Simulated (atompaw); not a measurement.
O: variants of one PAW (atompaw) potential

Base potential:

* Element: oxygen (O)
* Generator: atompaw 4.2.0.5
* Type: PAW
* Functional: PBE
* Relativity: scalar-relativistic
* Frozen core: [He]
* Valence charge: 6
* Reference configuration: 2s2 2p4
* Partial waves: 2s (bound): rc 1.25 bohr; 2s channel at -1.2 Ry: rc 0.80 bohr; 2p (bound): rc 1.25 bohr; 2p channel at 3.4 Ry: rc 1.25 bohr; 3d channel at 0.4 Ry: rc 1.25 bohr
* Local potential: vpsmatchnc scheme with l = 3 at 0 Ry, radius 1.00 bohr
* Core correction: smooth core density matched at 0.80 bohr
* Augmentation charge: besselshape compensation charge, radius 0.90 bohr; PAW radius 1.25 bohr; waves and projectors: custom polynom gramschmidtortho

Cutoffs, loose and tight: the cutoffs (Ry, on a coarse ladder) from which the occupation-weighted sum of valence levels, in a spherical-Bessel basis at the reference potential, stays within 10 and 1 mRy of its value at 400 Ry. They see the waves, projectors and local potential, not the compensation charge or the core. A dash means not determined.

```csv
change,outcome,"cutoff, loose","cutoff, tight",bound ghosts
base,generated,45 Ry,80 Ry,none
wave 2s (bound): rc 1.25 bohr becomes 2s (bound): rc 0.66 bohr,failed: atompaw: The overlap operator has at least one negative eigenvalue!,–,–,–
wave 2s (bound): rc 1.25 bohr becomes 2s (bound): rc 0.86 bohr,failed: atompaw: The overlap operator has at least one negative eigenvalue!,–,–,–
wave 2s (bound): rc 1.25 bohr becomes 2s (bound): rc 0.92 bohr,failed: atompaw: The overlap operator has at least one negative eigenvalue!,–,–,–
wave 2s (bound): rc 1.25 bohr becomes 2s (bound): rc 0.96 bohr,failed: atompaw: The overlap operator has at least one negative eigenvalue!,–,–,–
wave 2s (bound): rc 1.25 bohr becomes 2s (bound): rc 1.04 bohr,generated,45 Ry,80 Ry,none
wave 2s (bound): rc 1.25 bohr becomes 2s (bound): rc 1.08 bohr,generated,45 Ry,80 Ry,none
wave 2s (bound): rc 1.25 bohr becomes 2s (bound): rc 1.14 bohr,generated,45 Ry,80 Ry,none
wave 2s (bound): rc 1.25 bohr becomes 2s (bound): rc 1.22 bohr,generated,45 Ry,80 Ry,none
```

(1) What comes out with this change to the base: wave 2s (bound): rc 1.25 bohr becomes 2s (bound): rc 0.72 bohr?

(2) What comes out with this change to the base: wave 2s (bound): rc 1.25 bohr becomes 2s (bound): rc 0.78 bohr?

Results:

(1) outcome: generated; cutoff, loose: 55 Ry; cutoff, tight: 100 Ry; bound ghosts: none.

(2) outcome: generated; cutoff, loose: 70 Ry; cutoff, tight: 100 Ry; bound ghosts: none.

Run times: 11 timed runs behind this (4 unconverged or failed) lasted 1.3 to 1.6 s of wall time each (median 1.6 s), on one thread (processor not recorded).
